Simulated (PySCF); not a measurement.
NMR parameters of In(OCMe2)Et3

In(OCMe2)Et3, C9H21InO, point group C1.

Cartesian coordinates in Å; atom numbers follow the order of the lines, from 1:
```xyz
32

In   -0.270    0.139   -1.063
O    -0.151    0.132    1.365
C     0.369   -0.681    2.111
C     0.261   -0.521    3.596
C     1.105   -1.876    1.583
H    -0.125   -1.448    4.050
H     1.266   -0.357    4.018
H    -0.390    0.326    3.844
H     1.652   -1.611    0.667
H     0.355   -2.636    1.307
H     1.783   -2.314    2.327
C     1.908    0.285   -1.375
C     2.302    1.217   -2.517
H     2.328   -0.722   -1.541
H     2.345    0.648   -0.427
H     3.397    1.305   -2.639
H     1.905    0.872   -3.486
H     1.915    2.237   -2.364
C    -1.427    1.997   -1.127
C    -0.786    3.129   -0.332
H    -2.440    1.781   -0.748
H    -1.557    2.288   -2.183
H    -1.383    4.059   -0.358
H    -0.657    2.857    0.728
H     0.216    3.384   -0.716
C    -1.263   -1.819   -1.216
C    -2.428   -2.013   -0.253
H    -0.511   -2.617   -1.092
H    -1.618   -1.910   -2.258
H    -2.918   -2.998   -0.362
H    -2.118   -1.930    0.803
H    -3.210   -1.250   -0.401
```

GIAO calculations in PySCF 2.14.0 with density-fitted response routines on the PBE0-D3(BJ)/def2-SVP structure: isolated species, scalar relativity only through the core potential, equivalent atoms averaged; basis pcSseg-1 (def2-TZVP on In).

Problem. Give the isotropic shieldings (ppm) with PBE0, wB97X-D.

Solution. 
| atoms | environment | PBE0 | wB97X-D |
| --- | --- | --- | --- |
| O2 | oxygen bonded to C, In | -268.7 | -263.2 |
| C3 | carbon bonded to 2 C, O | -39.3 | -41.1 |
| C4/C5 | carbon bonded to C, 3 H | 152.3 | 151.9 |
| C13/C20/C27 | carbon bonded to C, 3 H | 170.3 | 170.6 |
| C12/C19/C26 | carbon bonded to C, In, 2 H | 178.8 | 180.8 |
| H6/H7/H8/H9/H10/H11 | hydrogen on a carbon bonded to C | 28.98 | 29.11 |
| H16/H17/H18/H23/H24/H25/H30/H31/H32 | hydrogen on a carbon bonded to C | 30.02 | 30.17 |
| H14/H15/H21/H22/H28/H29 | hydrogen on a carbon bonded to C, In | 30.83 | 31.04 |
| HOMO–LUMO gap (eV) | – | 4.45 | 8.08 |

Problem. And the chemical shifts, against references computed in the same way?

Solution. 
```json
{"atoms": "O2", "nucleus, reference": "17O, H2O", "PBE0": "603.3", "wB97X-D": "596.4"}
{"atoms": "C3", "nucleus, reference": "13C, TMS", "PBE0": "223.7", "wB97X-D": "225.6"}
{"atoms": "C4/C5", "nucleus, reference": "13C, TMS", "PBE0": "32.1", "wB97X-D": "32.7"}
{"atoms": "C13/C20/C27", "nucleus, reference": "13C, TMS", "PBE0": "14.1", "wB97X-D": "13.9"}
{"atoms": "C12/C19/C26", "nucleus, reference": "13C, TMS", "PBE0": "5.6", "wB97X-D": "3.7"}
{"atoms": "H6/H7/H8/H9/H10/H11", "nucleus, reference": "1H, TMS", "PBE0": "2.28", "wB97X-D": "2.27"}
{"atoms": "H16/H17/H18/H23/H24/H25/H30/H31/H32", "nucleus, reference": "1H, TMS", "PBE0": "1.24", "wB97X-D": "1.21"}
{"atoms": "H14/H15/H21/H22/H28/H29", "nucleus, reference": "1H, TMS", "PBE0": "0.43", "wB97X-D": "0.34"}
```

Problem. Which part of the shielding of O2 depends on the functional?

Solution. Diamagnetic: PBE0 411, wB97X-D 411 ppm; paramagnetic: PBE0 -680, wB97X-D -675 ppm. The diamagnetic part, set mainly by inner electrons, hardly moves; the paramagnetic part goes with low-lying magnetically allowed excitations and carries the spread.

In is described by an effective core potential, so it has no shielding of its own here; spin–orbit effects on the atoms bonded to it, which can be large, are absent, and the values of these neighbours are rough. Unscaled 17O shifts of doubly bonded oxygen tend to come out too high, by tens of ppm or more. Experimental scales use liquid or dissolved standards, which lie at an offset from isolated H2O (liquid H2O: subtract about 36 ppm).

Wall time of the runs with 32 atoms in the input: PBE0/pcSseg-1 In:def2-TZVP NMR shielding, 2.3 min; wB97X-D/pcSseg-1 In:def2-TZVP NMR shielding, 2.4 min. They ran on 2 threads of Intel Xeon Platinum 8259CL. The times give a sense of scale, and aren't a controlled comparison. The hosts were shared with other jobs.
